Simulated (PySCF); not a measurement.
Someone meant to run CASSCF(5,6)/STO-3G (PySCF) on H3Sn, doublet, at a GFN2-xTB geometry (such geometries of metal compounds can be far from the true shape) (the spin is typed, not shown lowest) (all electrons, no relativity).

The PySCF input:
```python
from pyscf import gto, scf, mcscf
import numpy

mol = gto.Mole()
mol.atom = '''
    Sn    0.04063977    0.00642653   -0.01986489
    H     0.05516280   -0.53954191    1.68972385
    H    -1.04625052    1.43149733    0.07409687
    H    -1.04090098   -1.21328174   -0.77057620
'''
mol.basis = 'sto-3g'
mol.spin = 1
mol.verbose = 3
mol.build()

mf = scf.ROHF(mol)
mf.kernel()
mc = mcscf.CASSCF(mf, 5, 6)
mc.fix_spin_(ss=0.75)
mc.kernel()
occ = numpy.linalg.eigvalsh(mc.fcisolver.make_rdm1(mc.ci, mc.ncas, mc.nelecas))[::-1]
ss = mc.fcisolver.spin_square(mc.ci, mc.ncas, mc.nelecas)[0]
print('natural occupations', occ.round(4), ' <S^2>', round(ss, 4))
```

The log (banner, timings and long lists left out):

```
converged SCF energy = -5964.96799551696
Traceback (most recent call last):
  File "input.py", line 20, in <module>
  File "site-packages/pyscf/mcscf/mc1step.py", line 870, in kernel
  File "site-packages/pyscf/mcscf/casci.py", line 875, in check_sanity
  File "site-packages/pyscf/mcscf/casci.py", line 825, in ncore
AssertionError
```

Problem. Why isn't this the intended calculation, and what should change?

Solution. The numbers of orbitals and electrons are swapped; PySCF takes orbitals first. The run stops with an error: `AssertionError`. Mend: CASSCF(mf, 6, 5).
```diff
 mf.kernel()
-mc = mcscf.CASSCF(mf, 5, 6)
+mc = mcscf.CASSCF(mf, 6, 5)
 mc.fix_spin_(ss=0.75)
```
The mended run converges to -5965.00323 Eh.
